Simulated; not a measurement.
C₆H₁₅NbO₃S⁺, that is NbS(OEt)3 with one electron fewer. Charge 1, multiplicity 2. Geometry PBE-D4/def2-SVP, that of the neutral singlet; atoms count from 1.

| atom | x (Å) | y (Å) | z (Å) |
| --- | --- | --- | --- |
| Nb1 | -0.0837 | -0.2162 | -0.1403 |
| S2 | 0.5721 | 1.6093 | 0.8667 |
| O3 | 0.4965 | -0.1674 | -1.9370 |
| C4 | 1.1356 | 0.5527 | -2.9764 |
| C5 | 2.5129 | 1.0520 | -2.5640 |
| H6 | 1.2077 | -0.1249 | -3.8570 |
| H7 | 0.4847 | 1.4067 | -3.2741 |
| H8 | 2.9823 | 1.6187 | -3.3938 |
| H9 | 2.4374 | 1.7190 | -1.6809 |
| H10 | 3.1779 | 0.2029 | -2.3042 |
| O11 | -1.9679 | -0.3164 | -0.0753 |
| C12 | -3.1990 | 0.2072 | 0.3900 |
| C13 | -3.3160 | 1.7047 | 0.1457 |
| H14 | -4.0150 | -0.3437 | -0.1309 |
| H15 | -3.2955 | -0.0195 | 1.4770 |
| H16 | -4.2825 | 2.0841 | 0.5356 |
| H17 | -2.4932 | 2.2489 | 0.6531 |
| H18 | -3.2659 | 1.9325 | -0.9390 |
| O19 | 0.6727 | -1.7061 | 0.7399 |
| C20 | 1.5389 | -2.1996 | 1.7466 |
| C21 | 1.2280 | -1.6036 | 3.1119 |
| H22 | 1.4327 | -3.3080 | 1.7650 |
| H23 | 2.5911 | -1.9773 | 1.4547 |
| H24 | 1.9289 | -2.0006 | 3.8744 |
| H25 | 1.3246 | -0.4989 | 3.0863 |
| H26 | 0.1945 | -1.8562 | 3.4261 |

In the def2 sets Nb takes a core potential; there is no spin–orbit coupling. Single mean-field runs in def2-TZVP are fitted with def2-universal-jkfit.

(1) Estimate the Mulliken populations from the PBE0/def2-TZVP orbitals of the program.

(2) Where does the spin sit?

(3) And the Mayer bond orders between heavy atoms (over 0.3)?

## Answers

(1) 
```tsv
atom	charge (e)	spin (α − β)	d electrons
Nb1	1.67	-0.04	2.70
S2	-0.13	0.84	–
O3	-0.52	0.03	–
C4	-0.02	0.00	–
C5	-0.39	0.01	–
H6	0.16	0.00	–
H7	0.14	0.00	–
H8	0.17	0.00	–
H9	0.12	0.00	–
H10	0.15	0.00	–
O11	-0.51	0.10	–
C12	-0.03	0.01	–
C13	-0.38	0.02	–
H14	0.17	0.01	–
H15	0.15	0.00	–
H16	0.17	0.00	–
H17	0.12	0.00	–
H18	0.16	0.00	–
O19	-0.52	0.02	–
C20	-0.03	0.00	–
C21	-0.38	0.00	–
H22	0.16	0.00	–
H23	0.14	0.00	–
H24	0.17	0.00	–
H25	0.13	0.00	–
H26	0.15	0.00	–
```
Mulliken values depend strongly on the basis.

(2) Summed by element: Nb -0.04, S 0.84, O 0.14, C 0.04, H 0.02, of 1 unpaired in all. Largest on single atoms: S2 0.84, O11 0.10, Nb1 -0.04.

(3) Nb1–S2 1.47 (2.19 Å); Nb1–O3 1.06 (1.89 Å); Nb1–O11 1.06 (1.89 Å); Nb1–O19 1.06 (1.89 Å); O3–C4 0.86 (1.42 Å); C4–C5 1.00 (1.52 Å); O11–C12 0.85 (1.42 Å); C12–C13 1.00 (1.52 Å); O19–C20 0.86 (1.42 Å); C20–C21 1.01 (1.52 Å).
